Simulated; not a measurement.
Results of a calculation; reference values are marked as such.
Neutral livermorium, configuration [Rn] 5f14 6d10 7s2 7p4 (a chosen configuration; the ground configuration is not known).

Code: a radial shooting solver on a logarithmic mesh with Libxc functionals. Model: Dirac Kohn-Sham, exchange-only LDA, spin-unpolarised, spherical densities, point nucleus; open shells fill j = l - 1/2 first.

Energy parts (hartree):
| part | energy |
|---|---|
| total | -52475.7876 |
| kinetic | 81490.4622 |
| electron-nucleus | -151607.8216 |
| Hartree | 18364.1872 |
| exchange | -722.6154 |

Orbitals (lengths in bohr, moments of r in powers of bohr):
orbital,occ.,eigenvalue (hartree),<r>,<r^2>
1s1/2,2,-7842.891,0.009012,0.0001207
2s1/2,2,-1624.503,0.03705,0.001707
2p1/2,2,-1573.409,0.02854,0.001088
2p3/2,4,-1079.710,0.04282,0.002244
3s1/2,2,-438.5734,0.09923,0.01147
3p1/2,2,-416.4276,0.09173,0.01001
3p3/2,4,-296.1140,0.1172,0.01605
3d3/2,4,-266.4075,0.09968,0.01169
3d5/2,6,-247.0864,0.1064,0.01318
4s1/2,2,-127.6674,0.2134,0.05169
4p1/2,2,-117.2929,0.2093,0.05020
4p3/2,4,-82.58362,0.2555,0.07426
4d3/2,4,-68.02118,0.2464,0.06998
4d5/2,6,-62.72176,0.2582,0.07659
4f5/2,6,-43.65210,0.2370,0.06472
4f7/2,8,-42.07416,0.2425,0.06758
5s1/2,2,-34.52027,0.4195,0.1972
5p1/2,2,-29.91266,0.4261,0.2044
5p3/2,4,-19.66743,0.5150,0.2978
5d3/2,4,-13.43251,0.5400,0.3303
5d5/2,6,-12.04222,0.5652,0.3616
5f5/2,6,-4.59721,0.6354,0.4668
5f7/2,8,-4.28404,0.6504,0.4889
6s1/2,2,-6.95755,0.8386,0.7829
6p1/2,2,-5.23828,0.8887,0.8823
6p3/2,4,-2.89865,1.109,1.376
6d3/2,4,-0.98063,1.367,2.129
6d5/2,6,-0.77683,1.464,2.451
7s1/2,2,-0.71965,1.971,4.362
7p1/2,2,-0.32638,2.384,6.493
7p3/2,2,-0.10512,3.553,14.74

The highest occupied level is 7p3/2 at -2.860 eV. Summed over all electrons, <r^2> = 97.85 bohr^2, which gives a Langevin (diamagnetic) susceptibility term of -77.5 x 10^-6 cm^3/mol. The density falls to 0.001 e/bohr^3 at r = 4.89 bohr.

Timing: the calculation behind this took 0.23 s of wall time on one thread (processor not recorded).
